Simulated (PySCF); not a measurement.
How a change of structure moves an absorption spectrum

Method: PySCF 2.14.0, density-fitted response routines, TDDFT B3LYP/def2-SVPD, vertical, gas phase, core orbitals frozen in the response. Geometries: GFN2-xTB; one conformer of each isolated species. Triplets are in the Tamm–Dancoff approximation. 'Strongest' means the level of largest summed f among the lowest 8 singlets; it needn't be the same kind of state in each.

Parent: `C#CCS(=O)(=O)Cl`, with lowest singlet excitation energy 5.41 eV, LUMO energy -2.12 eV, HOMO–LUMO gap 6.35 eV, HOMO energy -8.47 eV, oscillator strength of the strongest level 0.04, lowest triplet energy 4.83 eV. Its spectrum: 229 nm (f 0.003); 226 nm (f 0.040); 219 nm (f 0.004); 197 nm (f 0.005); 193 nm (f 0.015).

Shifts from the parent:

```tsv
change	SMILES	Δ S1 (eV)	Δ LUMO (eV)	Δ gap (eV)	Δ HOMO (eV)	Δ f (strongest)	Δ T1 (eV)
propargyl replaced by iPr	CC(C)S(=O)(=O)Cl	+0.32	+0.34	+0.62	-0.29	+0.05	+0.32
propargyl replaced by cPr	O=S(=O)(Cl)C1CC1	+0.39	+0.35	+0.70	-0.35	+0.04	+0.36
propargyl replaced by propenyl	C/C=C/S(=O)(=O)Cl	+0.04	-0.08	0.00	-0.08	+0.25	-0.57
propargyl replaced by CHF2	O=S(=O)(Cl)C(F)F	+0.26	-0.37	+0.56	-0.93	+0.06	+0.24
propargyl replaced by 3-thienyl	O=S(=O)(Cl)c1ccsc1	-0.53	-0.18	-0.81	+0.63	+0.05	-1.09
propargyl replaced by isopropenyl	C=C(C)S(=O)(=O)Cl	+0.07	-0.12	+0.09	-0.21	+0.06	-0.57
propargyl replaced by allyl	C=CCS(=O)(=O)Cl	-0.08	+0.14	-0.19	+0.33	+0.08	-0.60
propargyl replaced by CH2CF3	O=S(=O)(Cl)CC(F)(F)F	+0.40	-0.19	+0.71	-0.91	+0.09	+0.37
```

Q: Predict the same shifts for this change: propargyl replaced by CF2CH3 (`CC(F)(F)S(=O)(=O)Cl`).

A: Δ lowest singlet excitation energy +0.42 eV, Δ LUMO energy -0.06 eV, Δ HOMO–LUMO gap +0.75 eV, Δ HOMO energy -0.81 eV, Δ oscillator strength of the strongest level +0.09, Δ lowest triplet energy +0.40 eV. Spectrum: 5.84 eV (f 0.004); 6.39 eV (f 0.080); 6.56 eV (f 0.005); 6.61 eV (f 0.003); 7.53 eV (f 0.003). S1 falls most with propargyl replaced by 3-thienyl (-0.53 eV), and it rises most with propargyl replaced by CF2CH3 (+0.42 eV). S1 is simply the lowest singlet of each species and needn't be the same kind of state throughout. Over these 9 changes the shifts of S1 and of the HOMO–LUMO gap correlate with r = 0.99.

Timing: 10 timed runs behind this (TDDFT B3LYP/def2-SVPD; inputs of 8 to 14 atoms) took 28 s to 2.2 min of wall time each (median 40 s), on one thread of various Arm Neoverse and Intel Xeon processors (where recorded). Some hosts were shared, so the times are rough.
